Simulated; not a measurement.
Reactions of `CNC(=O)[SiH3]`.

Computed with an electronic-structure code on PBE0-D4/def2-TZVP structures; ΔE is electronic, products minus reactants. CBS: MP2 limit from def2 TZ/QZ plus the TZ coupled-cluster correction, frozen cores. This one scheme is used for every species, atoms too. For atomizations the MP2-based limit and the directly extrapolated one differ by several kJ/mol either way, and by 10 to 25 for some Ge, Se and Sn compounds, so smaller differences from it don't rank the levels. DFT in def2-TZVPP. Open shells (•) are unrestricted, without spin–orbit coupling. Spin–orbit coupling would lower the free atoms: a little for C, O, Si. def2 core potentials past Kr. Bonds to Ga, In, Sn are less sure, by a few kJ/mol each and by 10 to 20 or more in all where they break to atoms, as the def2 sets lack core-valence functions. Scalar relativity is left out up to krypton. One conformer a species, not always the lowest.

```csv
reaction,MP2/CBS(def2) (kJ/mol),B2PLYP (kJ/mol),CCSD(T)/CBS(def2) (kJ/mol)
`CNC(=O)[SiH3]` → 2 C• + 7 H• + N• + O• + Si•,4512,4413,4448
`CNC(=O)[SiH3]` → `NC1CO[SiH2]1`,-21,4,-15
`CNC(=O)[SiH3]` + `[GaH3]` → `O=[C]([SiH3])[GaH2]` + CH₃NH₂,83,84,76
`CNC(=O)[SiH3]` → `NC1([SiH3])CO1`,122,140,126
`CNC(=O)[SiH3]` + `[CH3][Sn]([CH3])([F])[F]` → `[CH3][Sn]([F])([F])[SiH3]` + `CNC(C)=O`,-25,-31,-28
`CNC(=O)[SiH3]` + `O=CN[SiH3]` → `CN([SiH3])C=O` + `NC(=O)[SiH3]`,10,11,11
`CNC(=O)[SiH3]` → `CN(C)[Si]O`,-124,-107,-121
`CNC(=O)[SiH3]` + `[NH2][In]([NH2])[OH]` → `[NH2][In]([NH2])[O][SiH3]` + `CNC=O`,-129,-128,-126
`CNC(=O)[SiH3]` → `[CH2]` (triplet) + `NC(=O)[SiH3]`,427,407,415
`CNC(=O)[SiH3]` → `C=NCO[SiH3]`,5,7,0
```

Largest T1 diagnostic: 0.018, for `O=[C]([SiH3])[GaH2]`.

Wall-clock times of runs on species here (3 to 12 atoms): PBE0-D4/def2-TZVPP single point (18 runs), 0.5 to 11 s each; PBE0-D4/def2-TZVP vibrational analysis (15 runs), 1.9 s to 7.2 min each. They ran on 2 to 4 threads of various AMD EPYC, Arm Neoverse and Intel Xeon processors (where recorded). Some hosts were shared, and the program was a development build.
